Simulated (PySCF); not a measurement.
An unknown gives this computed stick spectrum. Method: TDDFT B3LYP/def2-SVPD, vertical, gas phase, core orbitals frozen in the response (PySCF 2.14.0, density-fitted response routines). Geometries: GFN2-xTB, one conformer each.

```json
{"state": "S1", "ν̃ (cm⁻¹)": "26390", "f": "0.0010", "main configurations (H = HOMO, L = LUMO)": "H-1→L (52%), H→L (45%)"}
{"state": "S2", "ν̃ (cm⁻¹)": "33500", "f": "0.048", "main configurations (H = HOMO, L = LUMO)": "H-1→L (47%), H→L (47%)"}
{"state": "S3", "ν̃ (cm⁻¹)": "37320", "f": "0.0056", "main configurations (H = HOMO, L = LUMO)": "H-2→L (91%)"}
{"state": "S4", "ν̃ (cm⁻¹)": "53150", "f": "0.013", "main configurations (H = HOMO, L = LUMO)": "H→L+1 (85%), H-1→L+1 (13%)"}
{"state": "S5", "ν̃ (cm⁻¹)": "53760", "f": "0.0003", "main configurations (H = HOMO, L = LUMO)": "H-3→L (98%)"}
{"state": "S6", "ν̃ (cm⁻¹)": "54550", "f": "0.0027", "main configurations (H = HOMO, L = LUMO)": "H→L+2 (34%), H-1→L+1 (27%), H-1→L+2 (20%)"}
{"state": "S7", "ν̃ (cm⁻¹)": "54960", "f": "0.0005", "main configurations (H = HOMO, L = LUMO)": "H-1→L+1 (56%), H→L+1 (10%), H→L+2 (8%)"}
{"state": "S8", "ν̃ (cm⁻¹)": "58210", "f": "0.0069", "main configurations (H = HOMO, L = LUMO)": "H-4→L (75%), H-5→L (19%)"}
```

Triplets computed (Tamm–Dancoff): 2.71, 3.24, 4.12 eV.

**Question.** Which candidate is it? All have the formula C5H9NO2.
A. `COC/C=N\C(C)=O`
B. `CNC(=O)C1COC1`
C. `CO[C@H](CO)CC#N`
D. `O=CC(N(C)CC)=O`

**Answer.** D. Its S1, at 3.27 eV, is the lowest among the candidates; the nearest of the others has S1 at 4.60 eV. S1 is HOMO-1→LUMO (52%), HOMO→LUMO (45%). Löwdin shares by element: HOMO oxygen 45%, nitrogen 24%, carbon 8% or more (atoms not listed hold the other 23%); LUMO carbon 45% or more, oxygen 42%. At the same level the other candidates give, for their lowest levels:
- `CNC(=O)C1COC1`: 5.73 eV (f 0.001); 6.13 eV (f 0.003); 6.34 eV (f 0.002); 6.39 eV (f 0.003); 6.50 eV (f 0.003); T1 5.27 eV; HOMO -7.13, LUMO -0.12 eV
- `CO[C@H](CO)CC#N`: 6.88 eV (f 0.003); 7.21 eV (f 0.009); 7.41 eV (f 0.007); 7.60 eV (f 0.028); 7.63 eV (f 0.014); T1 6.48 eV; HOMO -7.86, LUMO -0.04 eV
- `COC/C=N\C(C)=O`: 4.60 eV (f 0.000); 5.34 eV (f 0.008); 5.40 eV (f 0.001); 6.02 eV (f 0.002); 6.38 eV (f 0.011); T1 4.16 eV; HOMO -6.99, LUMO -1.05 eV

The values belong to the conformer `[CH3:1][CH2:2][N:3]([CH3:4])[C:5](=[O:6])[CH:7]=[O:8]`: C1–C2–N3–C4 -86°, C2–N3–C5–O6 -178°, N3–C5–C7–O8 -26°.

Run times: 4 timed runs behind this (TDDFT B3LYP/def2-SVPD; inputs of 17 atoms) took 49 to 65 s of wall time each, on one thread of Arm Neoverse V1 or Arm Neoverse V2. The hosts were shared with other jobs.
